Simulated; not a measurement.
The same hydrogenolysis along the group O, Se, Te.

Calculated with an electronic-structure code (gas phase, PBE0-D4/def2-TZVP geometries, no zero-point term in ΔE). CBS: MP2 limit from def2 TZ/QZ plus the TZ coupled-cluster correction, frozen cores. This one scheme is used for every species. DFT in def2-TZVPP. Elements past krypton have def2 core potentials. For Se, Te outer-core shells are correlated without core-valence functions, which leaves a few kJ/mol of doubt a bond. Scalar relativity is left out up to krypton. Each species was taken in one conformer, which may not be the lowest.

```
                           reaction  PBE0-D4 (eV)  ωB97M-V (eV)  B2PLYP (eV)  MP2/CBS(def2) (eV)
        `NC#CO` + H₂ → `C#CO` + NH₃         -0.82         -0.91        -0.93               -0.97
`NC#C[SeH]` + H₂ → `C#C[SeH]` + NH₃         -0.57         -0.70        -0.71               -0.77
`NC#C[TeH]` + H₂ → `C#C[TeH]` + NH₃         -0.55         -0.68        -0.70               -0.75
```

Q: Give the CCSD(T)/CBS values in the same order. (An estimate is asked.)

A: The calculation gave: -0.99, -0.81, -0.78 eV.

Largest T1 diagnostic: 0.013, for `C#CO`.

Wall times of runs on species here (2 to 7 atoms): PBE0-D4/def2-TZVPP single point (8 runs), 0.05 to 4.4 s each; PBE0-D4/def2-TZVP vibrational analysis (8 runs), 0.15 s to 1.9 min each. They ran on 2 to 4 threads of various AMD EPYC, Arm Neoverse and Intel Xeon processors (where recorded). Some hosts were shared, so the times are rough. The program was a development build.
